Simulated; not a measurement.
Starting geometry of a relaxation: C2H5Si (intended: SMILES [CH2][Si]C), every atom displaced at random, sigma 0.30 A.

```xyz
8

C      1.5609     0.1272    -0.2018
Si     0.0685    -0.3463     1.0256
C     -1.3407     0.1456    -0.0906
H      2.6859    -0.8754     0.4008
H      2.0908     0.7737    -0.4652
H     -1.8815     0.7222    -0.4678
H     -1.0356    -0.6990    -0.8809
H     -2.1483     0.1519     0.6799
```
Charge 0, spin multiplicity 2.

### Question
Describe the outcome of relaxing it with PBE-D3(BJ)/def2-TZVP, unrestricted.

### Answer
After 18 energy evaluations the energy has fallen by 6.54 eV and the intended bonds are there. Against the start: Newly counted as bonds: C1–H4 (1.62 → 1.09 Å). The end point (Cs): minimum.

Final geometry:
```xyz
8

C      1.7634    -0.0046     0.1685
Si     0.2526    -0.7407     0.5300
C     -1.3952    -0.0505    -0.0963
H      2.7184    -0.3918     0.5226
H      1.8074     0.9006    -0.4460
H     -1.1752     0.8506    -0.6896
H     -1.9163    -0.7820    -0.7286
H     -2.0552     0.2185     0.7393
```

At the end point <S²> = 0.76. Bonds are judged by distance (1.2 times the sum of covalent radii, 1.32 for bridging hydrogen, 1.5 where pieces are held stiffly; atoms across a flat four-ring of two O, N, S or halogen bridges, and doubly bridged s-block atoms, are not joined).

The first relaxation and Hessian took about 80 core-seconds (a rough figure).
